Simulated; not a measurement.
Values are calculated unless marked as measured or tabulated.
Species: Md4+. Configuration: [Rn] 5f11 (the NIST ground configuration). Code: a radial shooting solver on a logarithmic mesh with Libxc functionals. Model: scalar-relativistic Kohn-Sham, PBE, spin-unpolarised, spherical densities, point nucleus.

Radial electron density D(r) = 4 pi r^2 rho(r):

r (bohr)   D(r) (e/bohr)
0.000678           23.78
0.0007893          28.52
0.0009189          34.07
0.00107            40.53
0.001255           48.37
0.001461           56.87
0.001701           66.39
0.001997           77.43
0.002324           88.74
0.002706           100.6
0.00315            112.5
0.003697           124.6
0.004304           134.9
0.00501            143.2
0.005879           149.1
0.006844           151.2
0.007968           149.8
0.009276           145.4
0.01089            138.7
0.01267            132.9
0.01475            130.3
0.01731            133.9
0.02015            145.0
0.02346            162.5
0.02731            182.5
0.03205            199.2
0.03732            204.5
0.04344            196.7
0.05098            179.2
0.05935            164.7
0.06909            163.2
0.08043            176.8
0.09439            195.6
0.1099             199.1
0.1279             179.9
0.1501             147.8
0.1748             129.9
0.2035             135.1
0.2369             148.6
0.2779             144.5
0.3236             115.9
0.3767             80.66
0.4421             58.36
0.5146             53.76
0.5991             53.28
0.6974             47.76
0.8185             37.41
0.9528             28.05
1.109              21.08
1.302              15.31
1.515              10.37
1.764              6.083
2.054              2.967
2.41               1.109
2.806             0.3401
3.266            0.07860
3.833            0.01173
4.462           0.001305

D(r) has 5 maxima, at r = 0.00695, 0.0367, 0.105, 0.250, 0.553 bohr, and minima at 0.0148, 0.0648, 0.182, 0.523 bohr, inside which lie 1.81, 10.66, 30.33, 64.06 electrons.

The run behind this took 0.22 s of wall time on one thread (processor not recorded).
